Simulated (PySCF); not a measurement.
Identify the unknown among the candidates.

All candidates are CH9ClSi3.

* Triplet: lowest triplet excitation (Tamm–Dancoff): 5.29 eV [TDA B3LYP/def2-SVPD]
* Rotational structure: rotational constants A, B, C: 1.583, 1.579, 1.505 GHz [PBE0-D3(BJ)/def2-SVP]
* Valence photoelectron: vertical ionisation energy: 10.02 eV [ΔSCF B3LYP/def2-SVPD]
* 13C NMR: chemical shifts (computed TMS as zero) by class: 13.3 (1 C) ppm [GIAO HF/pcSseg-2]
* XPS: Si2p3/2 107.0 (×3), Cl2p3/2 205.8, C1s 291.1, Si1s 1846.8 (×3), Cl1s 2828.4 eV [ΔSCF SCAN, pcX-2 on the ionised atom, pcseg-1 elsewhere, spin-free X2C, 2p3/2 from a spin–orbit splitting computed afterwards within the 2p shell]
* Polarisability: 109.5 au [B3LYP/def2-SVPD]
* UV, first state: lowest singlet excitation: 5.91 eV (210 nm, f = 0.014 summed over 2 states within 0.01 eV) [TDDFT B3LYP/def2-SVPD]
* Dipole: 1.20 D [B3LYP/def2-SVPD]
* 1H NMR: chemical shifts (computed TMS as zero) by class: 4.00 (9 H) ppm [GIAO HF/pcSseg-2]

Gas-phase values; electronic properties from PySCF, density fitting. Levels stand in brackets. Geometry: PBE0-D3(BJ)/def2-SVP; no solvent, vibrations or thermal averaging. NMR values are class means; diastereotopic atoms form classes of their own.

Task: Which candidate is it?
A. `[SiH3]C([SiH3])([SiH3])Cl`
B. `C[SiH2][SiH2][SiH2]Cl`
C. `[SiH3][SiH2][SiH2]CCl`

Result: A. It is `[SiH3]C([SiH3])([SiH3])Cl`. Numbering: `[SiH3:1][C:2]([SiH3:3])([SiH3:4])[Cl:5]`. Its formula, CH9ClSi3, gives 0 degrees of unsaturation, so no ring and no π bond. The one carbon: sp3 C–Cl carbon [C2] (13.3 ppm). All hydrogens form one class (4.00 ppm): Si–H hydrogen. The core levels belong to: Si2p3/2 107.0 eV, SiH3 silicon [Si1/Si3/Si4]; Cl2p3/2 205.8 eV, alkyl chlorine [Cl5]; C1s 291.1 eV, sp3 C–Cl carbon [C2]; Si1s 1846.8 eV, SiH3 silicon [Si1/Si3/Si4]; Cl1s 2828.4 eV, alkyl chlorine [Cl5]. The optimised geometry has point group C3v and is an oblate symmetric top (the spread among constants that symmetry makes equal is optimisation noise).

The others, at the same levels:
- `C[SiH2][SiH2][SiH2]Cl` fails: its computed 13C shifts are -8.2 (1 C) ppm, core binding energies are Si2p3/2 106.3, Si2p3/2 106.3, Si2p3/2 107.4, Cl2p3/2 205.7, C1s 290.3, Si1s 1845.9, Si1s 1846.1, Si1s 1847.2, Cl1s 2828.3 eV and 1H shifts are 4.83 (2 H), 3.86 (2 H), 3.20 (2 H), 0.40 (3 H) ppm.
- `[SiH3][SiH2][SiH2]CCl` fails: its computed 13C shifts are 25.6 (1 C) ppm, core binding energies are Si2p3/2 106.3, Si2p3/2 106.5, Si2p3/2 106.6, Cl2p3/2 205.9, C1s 291.8, Si1s 1845.9, Si1s 1846.2, Si1s 1846.3, Cl1s 2828.6 eV and 1H shifts are 3.96 (2 H), 3.54 (3 H), 3.27 (2 H), 2.83 (2 H) ppm.

Each candidate is one conformer, not necessarily the lowest. The conformers computed, where there is a choice (atom-mapped SMILES and torsion angles):
- `[CH3:1][SiH2:2][SiH2:3][SiH2:4][Cl:5]`: C1–Si2–Si3–Si4 41°, Si2–Si3–Si4–Cl5 44°
- `[SiH3:1][SiH2:2][SiH2:3][CH2:4][Cl:5]`: Si1–Si2–Si3–C4 43°, Si2–Si3–C4–Cl5 52°

Timing: 8 timed runs behind this (inputs of 14 atoms) took 33 s to 1.8 min of wall time each (median 46 s), on one thread of Arm Neoverse N1 or Arm Neoverse V2. Among them: PBE0-D3(BJ)/def2-SVP geometry optimisation, 33 s; HF/pcSseg-2 NMR shielding (3 runs), 34 to 70 s each; TDDFT B3LYP/def2-SVPD, 53 s. The times give a sense of scale, and aren't a controlled comparison. The hosts were shared, so the times are rough.
